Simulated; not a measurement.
Born–Oppenheimer molecular dynamics of FGaH$_{2}$ (4 atoms, charge 0, multiplicity 1). It starts from a relaxed structure.

These are results of RKS r2SCAN-D4/def2-SVP, not measurements.

```json
{
 "ensemble": "NVE (velocity Verlet)",
 "time step": "2 fs",
 "steps asked": "40",
 "starting velocities drawn for": "100 K",
 "seed": "67554"
}
```

First frame:

```xyz
4
Properties=species:S:1:pos:R:3
F -0.553 -0.497 1.445
Ga 0.058 0.023 -0.119
H -0.882 -0.329 -1.304
H 1.432 0.743 -0.043
```

Q: What does the run give?

A: All steps were run.

```
steps done                                               : 40
time covered                                             : 80 fs
mean temperature over the second half                    : 51 K
spread of the potential energy over the second half      : 1.1 meV per atom
mean potential energy of the second half above the start : 3.2 meV per atom
```

The conserved energy stayed within 0.12 meV per atom of its start (net change 0.085 meV per atom), so the integration is sound. The temperature averaged 0.51 of the 100 K drawn at the start: a run that starts near a minimum puts about half its kinetic energy into the potential. A step of 2 fs is long for free X–H stretches (periods near 10 fs) and can bias their spread and the temperature. A run of 0.08 ps of so small a system gives no equilibrium averages.

Q: What happens to the structure?

A: The same pairs are bonded in the first frame and the last. Pairs count as bonded within 1.25 times the sum of covalent radii (0.12 Å more for H–H). The details hang on the random start.

Q: How do temperature and energy run in time?

A: 
```tsv
time (fs)	T (K)	potential energy less start (eV)	conserved less start (meV/atom)
0.0	100	0.000	0.00
6.0	50	0.013	0.07
12.0	2	0.026	0.12
18.0	49	0.013	0.06
24.0	92	0.002	0.01
30.0	48	0.014	0.07
36.0	16	0.022	0.11
42.0	59	0.011	0.04
48.0	76	0.006	0.03
54.0	36	0.017	0.09
60.0	31	0.018	0.09
66.0	67	0.009	0.04
72.0	62	0.010	0.04
78.0	31	0.018	0.09
```

The run took 22 s on 1 thread of Intel(R) Xeon(R) 6975P-C (Granite Rapids) (shared host), peak memory 0.22 GiB.
